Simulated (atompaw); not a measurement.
## Pseudopotential generation for Pb (Z = 82): PAW (atompaw), PBEsol, scalar-relativistic.

* Element: Pb
* Generator: atompaw 4.2.0.5
* Type: PAW
* Functional: PBEsol
* Relativity: scalar-relativistic
* Frozen core: [Xe] 4f14
* Valence charge: 14
* Reference configuration: 5d10 6s2 6p1 (charge +1)
* Partial waves: 6s (bound): rc 2.40 bohr; 6s channel at 0.15 Ry: rc 1.95 bohr; 6p (bound): rc 2.40 bohr; 6p channel at 1.05 Ry: rc 2.40 bohr; 5d (bound): rc 2.40 bohr; 5d channel at -1.05 Ry: rc 1.70 bohr
* Local potential: bessel scheme, radius 2.25 bohr
* Core correction: smooth core density matched at 1.75 bohr
* Augmentation charge: besselshape compensation charge, radius 2.25 bohr; PAW radius 2.40 bohr; waves and projectors: custom rrkj gramschmidtortho

All-electron outer shells of the reference configuration (PBEsol, scalar-relativistic, ld1.x):

```csv
shell,level (eV),outermost node (bohr),outermost maximum (bohr)
5p,-93.54,0.49,0.88
5d,-28.86,0.52,1.07
6s,-19.31,1.01,1.95
6p,-9.88,1.18,2.50
```

Problem. Estimate the cutoffs (Ry, on a coarse ladder) from which the occupation-weighted sum of valence levels, in a spherical-Bessel basis at the reference potential, stays within 10 and 1 mRy of its value at 400 Ry.

Solution. 18 Ry and 35 Ry.

Problem. What does a ghost test show?

Solution. No extra level below or beside the all-electron valence levels (s, p, d, f tested).

Problem. Is the overlap operator S = 1 + Σ q|β⟩⟨β| positive definite (Bessel basis up to 400 Ry)?

Solution. Yes: its lowest eigenvalue is 0.26 (d channel).

Problem. Which valence shell sets the plane-wave cutoff?

Solution. 5d: its level needs 18 Ry to come within 1 mRy, against 6 Ry for 6s.

The atompaw run behind this took 19 s (wall time) on one thread (processor not recorded).
